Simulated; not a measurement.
Results of a calculation; reference values are marked as such.
Successive ionisation energies (eV) of one element, from differences of total energies of ions in their ground configurations, starting at charge 44: 2269.9, 2376.2, 2443.8, 2512.0, 2580.7, 2846.0, 2912.6, 2979.4, 3046.4, 3324.8, 3397.0, 3592.1, 3663.7, 5977.9, 6132.3, 6288.1, 6445.4, 6604.1, 6764.1, 7074.0, 7241.5, 7410.3. Code: a radial shooting solver on a logarithmic mesh with Libxc functionals. Model: Dirac Kohn-Sham, PBE, spin-unpolarised, spherical densities, finite nucleus; open shells fill j = l - 1/2 first; Fermi nuclear charge, rms radius 5.5391 fm. Which element is it?

Answer. Astatine (Z = 85). The first species listed is At44+ in [Kr] 4d5, the last At65+ in [Ar] 3d2.

Run times: 23 timed runs behind this needed 0.06 to 0.09 s of wall time each (median 0.07 s), on one thread (processor not recorded).
